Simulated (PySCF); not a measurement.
C4H10GeO3.
Structure used (PBE0-D3(BJ)/def2-SVP), in Å, numbered top down from 1:
```xyz
18
C4H10GeO3 angstrom
C     -1.381   -1.373   -0.183
C     -0.906   -0.047    0.377
C     -2.032    0.795    0.950
O     -0.273    0.675   -0.671
Ge     1.357    1.334   -0.456
C      2.707   -0.122   -0.258
O      3.881    0.106   -0.147
O      2.198   -1.360   -0.256
H     -0.524   -1.949   -0.559
H     -2.077   -1.198   -1.018
H     -1.898   -1.968    0.586
H     -0.179   -0.260    1.189
H     -1.644    1.745    1.349
H     -2.552    0.266    1.762
H     -2.762    1.031    0.160
H      1.440    2.186    0.824
H      1.670    2.123   -1.728
H      2.946   -1.975   -0.152
```

Computed at PBE0/pcSseg-1 (PySCF, non-relativistic), with Q(17O) = −0.0256 b, Q(73Ge) = −0.196 b: O4, 17O (I = 5/2): χzz = -10.25 MHz, η = 0.699; Ge5, 73Ge (I = 9/2): χzz = -54.16 MHz, η = 0.667; O7, 17O (I = 5/2): χzz = 9.005 MHz, η = 0.269; O8, 17O (I = 5/2): χzz = -9.328 MHz, η = 0.486.

(1) Find the zero-field quadrupole resonance frequencies of 17O at O4.

(2) Find the zero-field quadrupole resonance frequencies of 73Ge at Ge5.

(3) Find the zero-field quadrupole resonance frequencies of 17O at O7.

(4) Find the zero-field quadrupole resonance frequencies of 17O at O8.

Results:

(1) From the eigenvalues of H = χ/[4I(2I − 1)] × [3Iz² − I(I + 1) + η(Ix² − Iy²)], steps between neighbouring levels, labelled as for η = 0: ±1/2↔±3/2 2.201 MHz, ±3/2↔±5/2 2.850 MHz (oxygen bonded to C and Ge).

(2) From the eigenvalues of H = χ/[4I(2I − 1)] × [3Iz² − I(I + 1) + η(Ix² − Iy²)], steps between neighbouring levels, labelled as for η = 0: ±1/2↔±3/2 6.189 MHz, ±3/2↔±5/2 4.485 MHz, ±5/2↔±7/2 6.166 MHz, ±7/2↔±9/2 8.694 MHz (germanium bonded to C, O and 2 H).

(3) From the eigenvalues of H = χ/[4I(2I − 1)] × [3Iz² − I(I + 1) + η(Ix² − Iy²)], steps between neighbouring levels, labelled as for η = 0: ±1/2↔±3/2 1.453 MHz, ±3/2↔±5/2 2.664 MHz (acid carbonyl oxygen).

(4) From the eigenvalues of H = χ/[4I(2I − 1)] × [3Iz² − I(I + 1) + η(Ix² − Iy²)], steps between neighbouring levels, labelled as for η = 0: ±1/2↔±3/2 1.720 MHz, ±3/2↔±5/2 2.684 MHz (acid hydroxyl oxygen).

In a crystal, neighbours and librations shift these lines. Geometry: PBE0-D3(BJ)/def2-SVP, one conformer, isolated molecule. The calculation is non-relativistic, for germanium too. With a basis this small, the couplings can be 20 % off.

The run behind these numbers computed NMR shieldings as well. Hardware: an Arm Neoverse V2 with one thread, on a shared host. Cost: 44 s (with the writing of density and orbital grids), 1.1 GiB resident at most.
